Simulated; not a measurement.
All-electron atom: Am+ in [Rn] 5f7 7s1. Calculated with a radial shooting solver on a logarithmic mesh with Libxc functionals: non-relativistic Kohn-Sham, LDA (Slater exchange, Perdew-Zunger correlation), spin-unpolarised, spherical densities, point nucleus; relativity is left out, which matters for an element this heavy.

Radial electron density D(r) = 4 pi r^2 rho(r):

```
   r/bohr * D(r) (the largest magnitude, 173, reaches the edge; | marks zero)
0.0006209 |*
0.0008551 | *
 0.001187 |  *
 0.001635 |    *
 0.002251 |       *
 0.003125 |            *
 0.004304 |                   *
 0.005927 |                           *
 0.008162 |                                   *
  0.01133 |                                      *
   0.0156 |                                     *
  0.02149 |                                    *
  0.02983 |                                          *
  0.04108 |                                                     *
  0.05657 |                                                      *
   0.0779 |                                                *
   0.1081 |                                                     *
   0.1489 |                                                 *
   0.2051 |                                    *
   0.2847 |                                        *
   0.3921 |                           *
     0.54 |             *
   0.7436 |            *
    1.032 |      *
    1.422 |   *
    1.958 | *
    2.718 |*
    3.742 *
    5.154 *
    7.097 *
    9.853 *
```

D(r) has 5 maxima, at r = 0.0120, 0.0490, 0.122, 0.287, 0.660 bohr, and minima at 0.0202, 0.0811, 0.212, 0.580 bohr, inside which lie 1.90, 11.46, 30.95, 62.61 electrons.

Cost: the run behind this took 0.15 s (wall time) on one thread (processor not recorded).
